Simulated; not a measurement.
Isolated molecules relaxed with PBE0-D4/def2-TZVP; ΔE leaves out vibrations. CBS: MP2 limit from def2 TZ/QZ plus the TZ coupled-cluster correction, frozen cores. Functionals use def2-TZVPP. B3LYP here is the variant with VWN-RPA as its local correlation; programs differ in this. Elements past krypton have def2 core potentials. For Br, Ga, Sn outer-core shells are correlated without core-valence functions, which leaves a few kJ/mol of doubt a bond. Scalar relativity is left out up to krypton. One conformer a species, not always the lowest.

Consider the redistribution: `CC(C)[O][Sn][OH]` + `CC(C)[O][Ga]([Br])[O][SiH3]` → `CC(C)[O][Sn][O]C(C)C` + `[OH][Ga]([Br])[O][SiH3]`.

`CC(C)[O][Sn][OH]`:

Cartesian coordinates in Å:
```
C -0.938 0.554 0.346
C 0.175 0.392 -0.675
C 1.463 1.037 -0.196
O 0.430 -0.945 -1.017
Sn 0.082 -2.828 -0.549
O -1.250 -2.693 0.914
H -1.155 1.612 0.512
H -0.642 0.125 1.310
H -1.857 0.075 0.001
H -0.140 0.902 -1.598
H 1.323 2.106 -0.012
H 1.796 0.568 0.734
H 2.248 0.913 -0.943
H -1.536 -1.814 1.173
```

`CC(C)[O][Ga]([Br])[O][SiH3]`:

Cartesian coordinates in Å:
```
C -0.239 -1.366 2.555
C -0.032 -0.162 1.662
C 1.255 0.574 1.976
O -0.008 -0.634 0.318
Ga -0.413 0.384 -1.058
Br -1.220 2.495 -0.797
O -0.214 -0.290 -2.669
Si -0.476 0.195 -4.212
H 0.586 -2.072 2.431
H -0.285 -1.064 3.604
H -1.168 -1.878 2.300
H -0.875 0.530 1.799
H 1.267 0.913 3.015
H 2.113 -0.083 1.815
H 1.367 1.455 1.338
H -0.217 -0.962 -5.105
H -1.879 0.654 -4.396
H 0.437 1.311 -4.578
```

`CC(C)[O][Sn][O]C(C)C`:

Z-matrix (Å, degrees):
```
C
C 1 1.517
H 1 1.093 2 109.8
H 1 1.093 2 111.2 3 -120.2
H 1 1.092 2 110.6 3 119.2
O 2 1.409 1 109.2 3 -59.5
C 2 1.517 1 111.9 3 61.4
H 2 1.105 1 108.0 3 -179.8
Sn 6 1.986 2 124.4 1 -119.3
H 7 1.093 2 111.2 1 58.6
H 7 1.093 2 109.8 1 -61.7
H 7 1.092 2 110.6 1 179.1
O 9 1.963 6 94.4 2 178.3
C 13 1.417 9 127.5 6 -0.3
C 14 1.516 13 108.0 9 -151.7
C 14 1.517 13 109.9 9 85.7
H 14 1.098 13 109.7 9 -32.9
H 15 1.093 14 110.2 13 -61.1
H 15 1.092 14 110.5 13 58.4
H 15 1.093 14 110.9 13 178.7
H 16 1.093 14 110.9 13 178.0
H 16 1.093 14 110.1 13 57.9
H 16 1.092 14 110.3 13 -62.3
```

`[OH][Ga]([Br])[O][SiH3]`:

Cartesian coordinates in Å:
```
O 1.080 0.831 -2.632
Ga -0.052 0.679 -1.285
Br -2.072 1.677 -1.384
O 0.435 -0.264 0.127
Si -0.187 -0.714 1.575
H 1.904 0.363 -2.471
H 0.925 -0.802 2.555
H -1.190 0.273 2.059
H -0.843 -2.043 1.458
```

```csv
level,ΔE (kcal/mol)
B3LYP-D4,-1.8
r2SCAN,-2.2
PBE0,-2.1
B3LYP,-2.1
MP2/def2-TZVPP,-2.8
HF/def2-QZVPP,-2.4
SCS-MP2/def2-QZVPP,-2.6
MP2/CBS(def2),-2.6
```

Task: What does CCSD(T)/CBS give? (An estimate is asked.)

Result: The calculation gave: -2.5 kcal/mol. The listed levels differ from it by 0.7, 0.3, 0.4, 0.4, -0.3, 0.1, -0.1, -0.1 kcal/mol.

Largest T1 diagnostic among the species: 0.016.

CCSD(T)/CBS has its own doubt, a few kJ/mol and more with outer-core shells, so smaller differences from it don't rank the levels.

Wall times of runs on species here (9 to 23 atoms): PBE0-D4/def2-TZVPP single point (4 runs), 1.7 to 8.5 s each on 2 to 4 threads, plus one NVIDIA H100 GPU for 3 of the runs; B3LYP-D4/def2-TZVPP single point (4 runs), 2.4 to 11 s each on 2 to 4 threads, plus one NVIDIA H100 GPU for 3 of the runs; MP2/def2-QZVPP single point (4 runs), 3.9 to 15 s each on one NVIDIA H100 GPU, with 2 to 4 threads; CCSD(T)/def2-TZVPP single point (4 runs), 3.8 to 74 s each on one NVIDIA H100 GPU, with 2 to 4 threads; PBE0-D4/def2-TZVP relaxation (4 runs), 17 to 70 s each on one NVIDIA H100 GPU, with 2 to 4 threads; PBE0-D4/def2-TZVP vibrational analysis, 56 s on one NVIDIA H100 GPU, with 2 threads. The processor was AMD EPYC 7R13 (where recorded). Some hosts and some GPUs were shared with other jobs. The program was a development build.
